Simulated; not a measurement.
Four-centre ligand exchange

Start structure (SnH$_{6}$O, singlet), relaxed at PBE0-D4/def2-TZVP:

```xyz
8
angstrom
Sn -1.1521 0.2816 -0.4036
H -1.1481 -0.0425 1.2695
H -0.8374 -1.1217 -1.3082
H -2.7181 0.8475 -0.8144
H -0.0455 1.5225 -0.7783
H 1.7778 -0.7899 1.3844
O 1.7327 -0.6819 0.4314
H 2.3906 -0.0155 0.2194
```

The step: SnH₄ + H₂O → SnH₄O ([OH][SnH3]) + H₂; bonds formed: Sn1–O7, H2–H6; bonds broken: Sn1–H2, H6–O7. Basis: def2-TZVPP and def2-QZVPP; cores frozen in the correlated methods. Filled d shells of the heavier atoms are correlated. Core potentials replace the inner electrons of the atoms past krypton. The def2 sets are not built for correlating such inner shells, so the correlated values are less sure here. Extrapolation: Hartree–Fock as exp(−7.88 √X), correlation as X^−2.97. Energies below are by CCSD(T) at an estimated basis limit (MP2 extrapolated from triple and quadruple zeta, plus CCSD(T) − MP2 in triple zeta).

**Question.** What are the electronic barrier and the energy of the step, from the start structure to the end structure? (An estimate is asked for; the value comes from the calculation.)

**Answer.** Computed: Barrier 1.700 eV; step energy 0.101 eV (uphill); reverse barrier, their difference, 1.599 eV. Barrier and step energy count from the start structure, the reverse barrier from the end structure.

The saddle point: One imaginary mode of 1327i cm⁻¹.
```tsv
pair	start (Å)	saddle (Å)	end (Å)
Sn1–O7	3.15	2.18	1.97
H2–H6	3.02	1.06	0.75
Sn1–H2	1.70	2.10	4.55
H6–O7	0.96	1.19	2.48
```

Zero-point energy (harmonic, PBE0-D4): ZPE is 1.344 eV at the start and 1.257 eV at the saddle, so the barrier goes from 1.700 to 1.614 eV.

T1 diagnostic: at most 0.015.

Labels in which every atom is bracketed show which atoms are joined, not bond orders.

For scale, one of the runs: CCSD(T)/def2-TZVPP, 165 basis functions, launched by `dft run in.yaml --threads 2 --pin off --events-out ev --progress --plain --max-ram 4352MiB`. The run took 74 s on 2 CPU threads of an Arm Neoverse N1 (shared host), with 1.5 GiB of host memory at its peak.
